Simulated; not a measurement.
Computed with an electronic-structure code on PBE0-D4/def2-TZVP structures; ΔE is electronic, products minus reactants. CBS: MP2 limit from def2 TZ/QZ plus the TZ coupled-cluster correction, frozen cores. DFT in def2-TZVPP. Each species was taken in one conformer, which may not be the lowest.

`[CH3][AlH][S]CF` + `O[SiH2]O` → `[CH3][AlH][O][SiH2]O` + `FCS`  (ligand exchange at the Al–S bond)

| level | ΔE (kJ/mol) |
| --- | --- |
| r2SCAN-D4 | -47.1 |
| PBE | -38.3 |
| MP2/def2-TZVPP | -49.5 |
| CCSD(T)/def2-TZVPP | -51.4 |

**Question.** What does CCSD(T)/CBS give? (An estimate is asked.)

**Answer.** The program gave: -48.5 kJ/mol. The listed levels differ from it by 1.4, 10.2, -1.0, -2.9 kJ/mol.

Largest T1 diagnostic among the species: 0.012.

In def2-TZVPP, CCSD(T) changes the Hartree–Fock value by +13.5 kJ/mol (the triples alone add +3.5 kJ/mol) and MP2 changes it by +15.3 kJ/mol. From PBE to PBE0 (25 % exact exchange), in def2-TZVPP and without D4, ΔE moves by −3.0 kJ/mol.

CCSD(T)/CBS has its own doubt, a few kJ/mol and more with outer-core shells, so smaller differences from it don't rank the levels.

Wall-clock times of runs on species here (6 to 12 atoms): PBE0-D4/def2-TZVPP single point (4 runs), 0.9 to 3 s each; CCSD(T)/def2-TZVPP single point (4 runs), 11 s to 2.8 min each. They ran on 2 to 4 threads of Arm Neoverse V1 or Arm Neoverse V2. The hosts were shared with other jobs. The program was a development build.
